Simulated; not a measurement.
Values are calculated unless marked as measured or tabulated.
Dispersion coefficients C6 (hartree bohr^6) between ground-configuration atoms and ions, from the Casimir-Polder integral (3/pi) of alpha_A(iw) alpha_B(iw). Level of theory: scalar-relativistic Kohn-Sham, LB94 model potential, spin-polarised, spherical densities, finite nucleus; open shells are filled with parallel spins first (spin-orbit coupling, left out, can overturn this in heavy ions); Fermi nuclear charge, rms radius of each element as measured or else 0.836 A^(1/3) + 0.57 fm (a radial shooting solver on a logarithmic mesh with Libxc functionals). Response by self-consistent Sternheimer equations with the Hartree and adiabatic LDA kernel, the relativistic mass of each level held fixed and spin-orbit coupling left out. For heavy and open-shell atoms this level of theory can miss by tens of per cent.

| C6 | Es | Ba2+ | Ga | Tc | Au | Cu | Rh | Ag2+ | Sn3+ |
|---|---|---|---|---|---|---|---|---|---|
| Es | 1052 |  |  |  |  |  |  |  |  |
| Ba2+ | 242.0 | 78.96 |  |  |  |  |  |  |  |
| Ga | 572.5 | 135.1 | 313.6 |  |  |  |  |  |  |
| Tc | 818.6 | 193.5 | 447.7 | 639.7 |  |  |  |  |  |
| Au | 483.6 | 135.0 | 267.5 | 382.4 | 247.2 |  |  |  |  |
| Cu | 411.4 | 100.2 | 225.3 | 321.9 | 195.3 | 162.5 |  |  |  |
| Rh | 578.3 | 145.8 | 317.4 | 453.7 | 279.3 | 229.5 | 325.4 |  |  |
| Ag2+ | 141.4 | 48.71 | 78.58 | 112.8 | 81.17 | 58.94 | 86.20 | 30.72 |  |
| Sn3+ | 159.9 | 49.77 | 88.59 | 126.9 | 86.68 | 65.60 | 94.81 | 30.84 | 31.85 |

Static polarisabilities (bohr^3): Es ([Rn] 5f11 7s2) 83.33, Ba2+ ([Xe]) 10.74, Ga ([Ar] 3d10 4s2 4p1) 42.20, Tc ([Kr] 4d5 5s2) 61.00, Au ([Xe] 4f14 5d10 6s1) 27.84, Cu ([Ar] 3d10 4s1) 29.20, Rh ([Kr] 4d8 5s1) 39.89, Ag2+ ([Kr] 4d9) 5.902, Sn3+ ([Kr] 4d10 5s1) 7.862. The combination rule 2 Ca Cb / ((alpha_b/alpha_a) Ca + (alpha_a/alpha_b) Cb) gives 818.7 for Es-Tc, against 818.6 from the integral.

Timing: 9 timed runs behind this took 0.7 to 4.8 s of wall time each (median 1.1 s), on one thread (processor not recorded).
